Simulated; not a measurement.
Species: CH3N, SMILES `[CH]N` (charge 0, multiplicity 3).

Task: Give a relaxed geometry from PBE0-D4/def2-SVP.

Result: This is not unique; one that fits is the end point of this relaxation (other conformers can exist; outside a Z-matrix the atoms follow the SMILES, hydrogens last).
Bonds (Å): C1–N2 1.364, C1–H3 1.101, N2–H4 1.019, N2–H5 1.019. Angles (°): N2–C1–H3 125.6, C1–N2–H4 116.5, C1–N2–H5 116.5, H4–N2–H5 110.4.
